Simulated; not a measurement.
Born–Oppenheimer molecular dynamics of CH₉FOSi₃ (15 atoms, charge 0, multiplicity 1). It goes on from the last frame of an earlier run, with new velocities.

Theory: RKS PBE0-D4/6-31G.

| Quantity | Value |
| --- | --- |
| ensemble | NVE (velocity Verlet) |
| time step | 1 fs |
| steps asked | 100 |
| starting velocities drawn for | 1000 K |
| masses | H 10 u |
| seed | 509062 |

First frame:

```xyz
15
Properties=species:S:1:pos:R:3
F -1.949 -0.499 0.674
C -1.581 -1.045 -0.614
Si 0.352 -0.682 -0.805
Si 1.325 -1.489 1.174
O 0.353 1.021 -0.816
Si 0.038 2.561 -0.220
H -2.052 -0.389 -1.382
H -1.789 -2.054 -0.831
H 0.974 -1.315 -2.038
H 0.390 -2.659 1.475
H 1.318 -0.634 2.390
H 2.752 -1.862 0.895
H 0.375 2.815 1.253
H -1.399 2.924 -0.344
H 0.892 3.567 -1.004
```

(1) What does the run give?

(2) What happens to the structure?

(3) How do temperature and energy run in time?

Answers

(1) All steps were run.

| Item | Value |
| --- | --- |
| steps done | 100 |
| time covered | 100 fs |
| mean temperature over the second half | 683 K |
| spread of the potential energy over the second half | 4.9 meV per atom |
| mean potential energy of the second half above the start | 35.6 meV per atom |

The conserved energy stayed within 0.15 meV per atom of its start (net change -0.014 meV per atom), so the integration is sound. A run of 0.1 ps of so small a system gives no equilibrium averages. Limits of this set-up: no polarisation functions.

(2) The same pairs are bonded in the first frame and the last. Pairs count as bonded within 1.25 times the sum of covalent radii (0.12 Å more for H–H). The details hang on the random start.

(3) 
| time (fs) | T (K) | potential energy less start (eV) | conserved less start (meV/atom) |
| --- | --- | --- | --- |
| 0.0 | 1000 | 0.000 | 0.00 |
| 5.0 | 908 | 0.154 | 0.01 |
| 10.0 | 758 | 0.408 | 0.10 |
| 15.0 | 770 | 0.388 | 0.06 |
| 20.0 | 838 | 0.272 | -0.05 |
| 25.0 | 696 | 0.512 | 0.05 |
| 30.0 | 567 | 0.728 | 0.07 |
| 35.0 | 611 | 0.656 | 0.10 |
| 40.0 | 826 | 0.291 | -0.06 |
| 45.0 | 784 | 0.363 | 0.01 |
| 50.0 | 663 | 0.567 | 0.09 |
| 55.0 | 683 | 0.533 | 0.01 |
| 60.0 | 670 | 0.556 | 0.08 |
| 65.0 | 741 | 0.435 | -0.04 |
| 70.0 | 648 | 0.593 | 0.05 |
| 75.0 | 656 | 0.579 | 0.08 |
| 80.0 | 784 | 0.362 | -0.08 |
| 85.0 | 684 | 0.532 | 0.07 |
| 90.0 | 669 | 0.557 | 0.00 |
| 95.0 | 626 | 0.630 | 0.08 |
| 100.0 | 686 | 0.527 | -0.01 |

The run took 12 min on 1 thread of Arm Neoverse V1 (shared host), peak memory 0.21 GiB.
